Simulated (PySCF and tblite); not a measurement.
Results of a calculation; reference values are marked as such.
C5H7F3O2, numbered as in [F:1][C:2]([F:3])([F:4])[CH:5]1[CH2:6][O:7][CH2:8][O:9][CH2:10]1.

Level: PBE0-D3(BJ)/def2-SVPD//PBE0-D3(BJ)/def2-SVP, thermal terms from GFN2-xTB, symmetry numbers and mirror pairs counted. Conformers within 4 kcal/mol (GFN2-xTB free energy) were kept, 5 at most. Run with PySCF (density fitting) and tblite.

The 6-ring runs over atoms 5–6–7–8–9–10. Of a mirror pair one member is shown.

| conformer | shape | symmetry | dipole D |
| --- | --- | --- | --- |
| 1 | 6-ring chair (all substituents equatorial) | Cs | 1.04 |
| 2 | 6-ring chair (C2 axial) | Cs | 3.45 |
| 3 | 6-ring twist-boat (ring torsions -69, 34, 35, -67, 28, 34°) | C1 (pair) | 1.73 |

**Question.** Which of these conformers is the most populated at 298.15 K, and with what share?

**Answer.** Conformer 1, about 92 %.

**Question.** Give the DFT energies and free energies relative to the lowest, and all weights.

**Answer.** 
| conformer | shape | E(DFT) kcal/mol | G(298.15 K) kcal/mol | weight % |
| --- | --- | --- | --- | --- |
| 1 | 6-ring chair (all substituents equatorial) | 0.00 | 0.00 | 92.1 |
| 2 | 6-ring chair (C2 axial) | 1.37 | 1.47 | 7.7 |
| 3 | 6-ring twist-boat (ring torsions -69, 34, 35, -67, 28, 34°) | 4.42 | 3.64 | 0.2 |

**Question.** How does its share change from 200 K to 400 K?

**Answer.** From 97 % to 86 %; the mixing entropy goes from 0.25 to 0.89 cal/(mol K).

The calculation behind this (17 atoms in its input) took 5.9 min (wall time) on one thread of Arm Neoverse V2. The host was shared with other jobs, which can slow a run.
